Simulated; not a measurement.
Reactions of C₂H₄FNOSi (`N#COC(F)[SiH3]`).

Program: an electronic-structure code. Geometries: PBE0-D4/def2-TZVP. ΔE: electronic, gas phase. CBS: MP2 limit from def2 TZ/QZ plus the TZ coupled-cluster correction, frozen cores. This one scheme is used for every species. Functionals use def2-TZVPP. For Mg outer-core shells are correlated without core-valence functions, which leaves a few kJ/mol of doubt a bond. Each species was taken in one conformer, which may not be the lowest.

```json
{"reaction": "`N#COC(F)[SiH3]` + `CC=N` → `CC(=N)C#N` + `OC(F)[SiH3]`", "PBE-D4 (kJ/mol)": "-75", "ωB97M-V (kJ/mol)": "-79"}
{"reaction": "`N#COC(F)[SiH3]` + `OB(F)F` → `FB(F)O[SiH3]` + `N#COCF`", "PBE-D4 (kJ/mol)": "-99", "ωB97M-V (kJ/mol)": "-113"}
{"reaction": "`N#COC(F)[SiH3]` + `C=C(O)F` → `C=C(F)O[SiH3]` + `N#COCF`", "PBE-D4 (kJ/mol)": "-98", "ωB97M-V (kJ/mol)": "-111"}
{"reaction": "`N#COC(F)[SiH3]` + `BNC=C` → `BN([SiH3])C=C` + `N#COCF`", "PBE-D4 (kJ/mol)": "-48", "ωB97M-V (kJ/mol)": "-57"}
{"reaction": "`N#COC(F)[SiH3]` + `C=NBC` → `C=NBC[SiH3]` + `N#COCF`", "PBE-D4 (kJ/mol)": "-32", "ωB97M-V (kJ/mol)": "-33"}
{"reaction": "`N#COC(F)[SiH3]` + CH₃SH → `CSC(F)[SiH3]` + `N#CO`", "PBE-D4 (kJ/mol)": "-40", "ωB97M-V (kJ/mol)": "-33"}
{"reaction": "`N#COC(F)[SiH3]` + H₂O → `OC(F)[SiH3]` + `N#CO`", "PBE-D4 (kJ/mol)": "-11", "ωB97M-V (kJ/mol)": "-10"}
{"reaction": "`N#COC(F)[SiH3]` + `O=CO` → `N#COC=O` + `OC(F)[SiH3]`", "PBE-D4 (kJ/mol)": "29", "ωB97M-V (kJ/mol)": "31"}
{"reaction": "`N#COC(F)[SiH3]` + `[NH2][Mg][OH]` → `[NH2][Mg][O][SiH3]` + `N#COCF`", "PBE-D4 (kJ/mol)": "-135", "ωB97M-V (kJ/mol)": "-147"}
{"reaction": "`N#COC(F)[SiH3]` + `C[S][Mg][OH]` → `C[S][Mg][O][SiH3]` + `N#COCF`", "PBE-D4 (kJ/mol)": "-134", "ωB97M-V (kJ/mol)": "-146"}
```

Problem. Give the CCSD(T)/CBS values in the same order. (Best estimate.)

Solution. The calculation gave: -84, -115, -114, -62, -35, -36, -3, 29, -154, -152 kJ/mol.

Largest T1 diagnostic: 0.017, for `N#COC=O`.

Wall times of runs on species here (3 to 13 atoms): PBE-D4/def2-TZVPP single point (23 runs), 0.25 to 4.2 s each on 2 to 4 threads, plus one NVIDIA H100 GPU for one of the runs; PBE0-D4/def2-TZVP vibrational analysis (19 runs), 0.8 s to 2.7 min each on 2 to 4 threads, plus one NVIDIA H100 GPU for 2 of the runs. They ran on various AMD EPYC, Arm Neoverse and Intel Xeon processors (where recorded). Some hosts and some GPUs were shared with other jobs. The program was a development build.
